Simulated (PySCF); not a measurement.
Stepwise substitution at one centre (Al N(CH3)2-I). Gas-phase values, no solvent. One relaxed conformer stands for each flexible species; it need not be the lowest. Strings in code marks are SMILES.

Level of theory: PBE-D3(BJ)/def2-TZVP // B3LYP-D3(BJ)/def2-SVP (PySCF). Excitations are Tamm–Dancoff values on a coarser integration grid. The basis has no diffuse functions, so Rydberg states are missing or too high.

| species | HOMO–LUMO gap (eV) | S1 excitation (TDA) (eV) | S1 oscillator strength | S1–T1 gap (TDA) (eV) |
|---|---|---|---|---|
| 0 of 3 N(CH3)2 replaced by I (`C[N](C)[Al]([N](C)C)[N](C)C`) | 4.12 | 4.16 | (withheld) | 0.14 |
| 1 of 3 N(CH3)2 replaced by I (`[N](C)(C)[Al]([I])[N](C)C` (C–N–Al–I torsion -20°, I–Al–N–C torsion -20°)) | 3.84 | 3.90 | 0.004 | 0.20 |
| 2 of 3 N(CH3)2 replaced by I (`C[N](C)[Al]([I])[I]` (C–N–Al–I torsion 0°)) | (withheld) | 3.70 | 0.003 | 0.27 |
| 3 of 3 N(CH3)2 replaced by I (`[I][Al]([I])[I]`) | (withheld) | 3.97 | 0.000 | (withheld) |

**Question.** Fill in the missing entries.

**Answer.** 
- 0 of 3 N(CH3)2 replaced by I (`C[N](C)[Al]([N](C)C)[N](C)C`), S1 oscillator strength: 0.001
- 2 of 3 N(CH3)2 replaced by I (`C[N](C)[Al]([I])[I]` (C–N–Al–I torsion 0°)), HOMO–LUMO gap (eV): 3.60
- 3 of 3 N(CH3)2 replaced by I (`[I][Al]([I])[I]`), HOMO–LUMO gap (eV): 3.85
- 3 of 3 N(CH3)2 replaced by I (`[I][Al]([I])[I]`), S1–T1 gap (TDA) (eV): 0.24
